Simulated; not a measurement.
Reactions of `OC1CC[Se]1`.

Calculated with an electronic-structure code (gas phase, PBE0-D4/def2-TZVP geometries, no zero-point term in ΔE). CBS: MP2 limit from def2 TZ/QZ plus the TZ coupled-cluster correction, frozen cores. This one scheme is used for every species, atoms too. Double bonds are as drawn, so ΔE can hold a change between cis and trans. DFT in def2-TZVPP. No spin–orbit coupling; open shells (•) take unrestricted orbitals. Spin–orbit coupling would lower the free atoms: a little for C, O; clearly for Se. Bonds to Se are less sure, by a few kJ/mol each and by 10 to 20 or more in all where they break to atoms, as the def2 sets lack core-valence functions. Scalar relativity is left out up to krypton. Each species was taken in one conformer, which may not be the lowest.

```tsv
reaction	CCSD(T)/CBS(def2) (kJ/mol)
`OC1CC[Se]1` → `OC1([SeH])CC1`	50
`OC1CC[Se]1` → 3 C• + 6 H• + O• + Se•	4215
`OC1CC[Se]1` → `CO/C=C\[SeH]`	64
`OC1CC[Se]1` → `C/C(O)=C\[SeH]`	3
`OC1CC[Se]1` → `C=C([SeH])CO`	?
`OC1CC[Se]1` → `CC1OC[Se]1`	?
`OC1CC[Se]1` → `C[Se]C(C)=O`	-58
`OC1CC[Se]1` → `C=C[Se]CO`	39
`OC1CC[Se]1` + H₂ → `C1C[Se]C1` + H₂O	?
```

Question: Fill in the missing values. (Estimate.)

Answer: the program gave: `OC1CC[Se]1` → `C=C([SeH])CO`: +30.6 kJ/mol; `OC1CC[Se]1` → `CC1OC[Se]1`: +47.6 kJ/mol; `OC1CC[Se]1` + H₂ → `C1C[Se]C1` + H₂O: -89.9 kJ/mol.

Largest T1 diagnostic: 0.013, for `C[Se]C(C)=O`.

Wall-clock times of runs on species here (2 to 11 atoms): PBE0-D4/def2-TZVPP single point (11 runs), 0.05 to 9.5 s each; CCSD(T)/def2-TZVPP single point (11 runs), 0.1 s to 6.7 min each. They ran on 2 to 4 threads of various Arm Neoverse and Intel Xeon processors (where recorded). Some hosts were shared, and the program was a development build.
